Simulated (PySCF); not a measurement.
# `C=C[C@@H]1CO[C@@H]1C#N`, C6H7NO

Cartesian coordinates in Å; atom numbers follow the order of the lines, from 1:
```xyz
15

C    -2.071   -0.980   -0.425
C    -0.901   -0.377   -0.528
C    -0.189    0.243    0.622
C     0.404    1.646    0.397
O     1.727    1.191    0.686
C     1.296   -0.166    0.835
C     1.843   -1.052   -0.170
N     2.270   -1.743   -0.974
H    -2.587   -1.063    0.518
H    -2.561   -1.414   -1.278
H    -0.396   -0.306   -1.482
H    -0.778    0.159    1.536
H     0.319    2.016   -0.628
H     0.080    2.418    1.098
H     1.539   -0.565    1.829
```

Method used: TDDFT B3LYP/def2-SVPD circular dichroism and optical rotation, one conformer, gas phase (PySCF). Geometry: GFN2-xTB.

The molecule is flexible and this is one conformer; a measurement averages over conformers.

Draw the ECD and absorption spectra from the lowest 8 states, each a Gaussian of half-width 0.3 eV at 1/e height.


| E (eV) | λ (nm) | Δε (L mol⁻¹ cm⁻¹) | ε (L mol⁻¹ cm⁻¹) |
| --- | --- | --- | --- |
| 5.74 | 216 | -0.48 | 16 |
| 5.84 | 212 | -1.29 | 44.5 |
| 5.94 | 209 | -2.74 | 99.7 |
| 6.04 | 205 | -4.61 | 181 |
| 6.14 | 202 | -6.11 | 267 |
| 6.24 | 199 | -6.31 | 324 |
| 6.34 | 196 | -4.94 | 331 |
| 6.44 | 193 | -2.46 | 317 |
| 6.54 | 190 | +0.73 | 390 |
| 6.64 | 187 | +5.13 | 790 |
| 6.74 | 184 | +11.99 | 1980 |
| 6.84 | 181 | +22.14 | 4610 |
| 6.94 | 179 | +34.79 | 9200 |
| 7.04 | 176 | +46.64 | 15200 |
| 7.14 | 174 | +52.11 | 20600 |
| 7.24 | 171 | +46.11 | 22800 |
| 7.34 | 169 | +28.77 | 20500 |

Δε uses R in velocity form, ε uses f in length form. Only the states computed contribute, so the short-wavelength end is incomplete.

Time and hardware: the PySCF run behind this (15 atoms in its input) took 52 s of wall time on one thread of Arm Neoverse V2, with a peak memory of 0.87 GiB. The host was shared with other jobs.
